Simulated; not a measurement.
Consider the ligand exchange at the Al–C bond: `C=[CH][Al]([Cl])[Cl]` + `BO` → `B[O][Al]([Cl])[Cl]` + `C=C`.

Program: an electronic-structure code. Geometries: PBE0-D4/def2-TZVP. ΔE: electronic, gas phase. CBS: MP2 limit from def2 TZ/QZ plus the TZ coupled-cluster correction, frozen cores. This one scheme is used for every species. Functionals use def2-TZVPP. B3LYP here is the variant with VWN-RPA as its local correlation; programs differ in this. HSE06 is defined as in plane-wave codes. Each species was taken in one conformer, which may not be the lowest.

`C=[CH][Al]([Cl])[Cl]`:

Cartesian coordinates in Å:
```
C 0.145 -1.395 0.376
C -0.520 -0.242 0.460
Al 0.070 1.309 -0.502
Cl -0.938 3.133 -0.403
Cl 1.778 1.197 -1.700
H -0.168 -2.289 0.912
H 1.038 -1.501 -0.235
H -1.406 -0.210 1.092
```

`BO`:

```xyz
5

B    -0.286   -0.250    0.181
O     0.701    0.076   -0.676
H    -0.703   -1.370    0.122
H    -0.713    0.558    0.961
H     1.000    0.985   -0.588
```

`B[O][Al]([Cl])[Cl]`:

Cartesian coordinates in Å:
```
B -0.523 -1.483 -0.303
O -0.078 -0.244 -0.061
Al 0.458 1.295 0.262
Cl -0.083 2.850 -0.991
Cl 1.662 1.633 1.911
H -1.562 -1.840 0.185
H 0.126 -2.212 -1.004
```

`C=C`:

```xyz
6

C     0.543    0.035    0.376
C    -0.543   -0.035   -0.376
H     1.489    0.388   -0.020
H     0.532   -0.259    1.420
H    -1.489   -0.388    0.020
H    -0.532    0.259   -1.420
```

```json
{"level": "LDA (SPW92)", "ΔE (kcal/mol)": "-23.5", "difference from CCSD(T)/CBS": "3.5"}
{"level": "PBE-D4", "ΔE (kcal/mol)": "-23.4", "difference from CCSD(T)/CBS": "3.6"}
{"level": "revPBE-D4", "ΔE (kcal/mol)": "-23.3", "difference from CCSD(T)/CBS": "3.7"}
{"level": "BLYP-D4", "ΔE (kcal/mol)": "-26.3", "difference from CCSD(T)/CBS": "0.7"}
{"level": "r2SCAN-D4", "ΔE (kcal/mol)": "-26.8", "difference from CCSD(T)/CBS": "0.2"}
{"level": "B97M-V", "ΔE (kcal/mol)": "-27.3", "difference from CCSD(T)/CBS": "-0.3"}
{"level": "PBE0-D4", "ΔE (kcal/mol)": "-24.7", "difference from CCSD(T)/CBS": "2.3"}
{"level": "B3LYP-D4", "ΔE (kcal/mol)": "-27.3", "difference from CCSD(T)/CBS": "-0.3"}
{"level": "r2SCANh-D4", "ΔE (kcal/mol)": "-27.0", "difference from CCSD(T)/CBS": "0.0"}
{"level": "r2SCAN0-D4", "ΔE (kcal/mol)": "-27.3", "difference from CCSD(T)/CBS": "-0.3"}
{"level": "HSE06-D4", "ΔE (kcal/mol)": "-24.6", "difference from CCSD(T)/CBS": "2.4"}
{"level": "BHLYP-D4", "ΔE (kcal/mol)": "-29.0", "difference from CCSD(T)/CBS": "-2.0"}
{"level": "CAM-B3LYP-D4", "ΔE (kcal/mol)": "-28.2", "difference from CCSD(T)/CBS": "-1.2"}
{"level": "ωB97X-V", "ΔE (kcal/mol)": "-26.5", "difference from CCSD(T)/CBS": "0.5"}
{"level": "ωB97M-V", "ΔE (kcal/mol)": "-26.1", "difference from CCSD(T)/CBS": "0.9"}
{"level": "B2PLYP", "ΔE (kcal/mol)": "-27.8", "difference from CCSD(T)/CBS": "-0.8"}
{"level": "PBE-QIDH", "ΔE (kcal/mol)": "-26.3", "difference from CCSD(T)/CBS": "0.7"}
{"level": "revPBE", "ΔE (kcal/mol)": "-23.8", "difference from CCSD(T)/CBS": "3.2"}
{"level": "BLYP", "ΔE (kcal/mol)": "-27.0", "difference from CCSD(T)/CBS": "0.0"}
{"level": "r2SCAN", "ΔE (kcal/mol)": "-26.9", "difference from CCSD(T)/CBS": "0.1"}
{"level": "PBE0", "ΔE (kcal/mol)": "-25.1", "difference from CCSD(T)/CBS": "1.9"}
{"level": "B3LYP", "ΔE (kcal/mol)": "-27.9", "difference from CCSD(T)/CBS": "-0.9"}
{"level": "r2SCANh", "ΔE (kcal/mol)": "-27.1", "difference from CCSD(T)/CBS": "-0.1"}
{"level": "r2SCAN0", "ΔE (kcal/mol)": "-27.4", "difference from CCSD(T)/CBS": "-0.4"}
{"level": "HSE06", "ΔE (kcal/mol)": "-24.9", "difference from CCSD(T)/CBS": "2.1"}
{"level": "BHLYP", "ΔE (kcal/mol)": "-29.5", "difference from CCSD(T)/CBS": "-2.5"}
{"level": "LC-ωPBE", "ΔE (kcal/mol)": "-26.5", "difference from CCSD(T)/CBS": "0.5"}
{"level": "RPA@PBE/def2-TZVPP", "ΔE (kcal/mol)": "-25.8", "difference from CCSD(T)/CBS": "1.2"}
{"level": "HF/def2-SVP", "ΔE (kcal/mol)": "-30.2", "difference from CCSD(T)/CBS": "-3.2"}
{"level": "HF/def2-TZVPP", "ΔE (kcal/mol)": "-31.6", "difference from CCSD(T)/CBS": "-4.6"}
{"level": "MP2/def2-TZVPP", "ΔE (kcal/mol)": "-26.8", "difference from CCSD(T)/CBS": "0.2"}
{"level": "SCS-MP2/def2-TZVPP", "ΔE (kcal/mol)": "-27.7", "difference from CCSD(T)/CBS": "-0.7"}
{"level": "CCSD/def2-TZVPP", "ΔE (kcal/mol)": "-27.7", "difference from CCSD(T)/CBS": "-0.7"}
{"level": "CCSD(T)/def2-TZVPP", "ΔE (kcal/mol)": "-26.7", "difference from CCSD(T)/CBS": "0.3"}
{"level": "HF/def2-QZVPP", "ΔE (kcal/mol)": "-32.1", "difference from CCSD(T)/CBS": "-5.1"}
{"level": "MP2/def2-QZVPP", "ΔE (kcal/mol)": "-27.1", "difference from CCSD(T)/CBS": "-0.1"}
{"level": "SCS-MP2/def2-QZVPP", "ΔE (kcal/mol)": "-28.0", "difference from CCSD(T)/CBS": "-1.0"}
{"level": "HF/CBS(def2)", "ΔE (kcal/mol)": "-32.1", "difference from CCSD(T)/CBS": "-5.1"}
{"level": "MP2/CBS(def2)", "ΔE (kcal/mol)": "-27.0", "difference from CCSD(T)/CBS": "0.0"}
{"level": "CCSD/CBS(def2)", "ΔE (kcal/mol)": "-28.0", "difference from CCSD(T)/CBS": "-1.0"}
{"level": "CCSD(T)/CBS", "ΔE (kcal/mol)": "-27.0", "difference from CCSD(T)/CBS": "0"}
```

Largest T1 diagnostic among the species: 0.014.

In def2-TZVPP, CCSD(T) changes the Hartree–Fock value by +4.9 kcal/mol (the triples alone add +1.0 kcal/mol) and MP2 changes it by +4.8 kcal/mol. From BLYP to BHLYP (50 % exact exchange), in def2-TZVPP and without D4, ΔE moves by −2.6 kcal/mol. Leaving LDA and LC-ωPBE aside and taking each functional with its dispersion term where it has one, the values spread over 5.8 kcal/mol, from BHLYP-D4 to revPBE-D4.

CCSD(T)/CBS has its own doubt, a few kJ/mol and more with outer-core shells, so smaller differences from it don't rank the levels.

Wall times of runs on species here (5 to 8 atoms): revPBE-D4/def2-TZVPP single point (4 runs), 0.45 to 4.1 s each; LC-wPBE/def2-TZVPP single point (2 runs), 0.65 to 3.6 s each; B3LYP-D4/def2-TZVPP single point (4 runs), 0.85 to 10 s each; r2SCAN0-D4/def2-TZVPP single point (4 runs), 1 to 12 s each; PBE0-D4/def2-TZVP relaxation (4 runs), 2.9 to 58 s each; PBE0-D4/def2-TZVP vibrational analysis (4 runs), 12 s to 4.3 min each. They ran on 2 threads of AMD EPYC 7R13 or Arm Neoverse V1 (where recorded). Some hosts were shared, and the program was a development build.
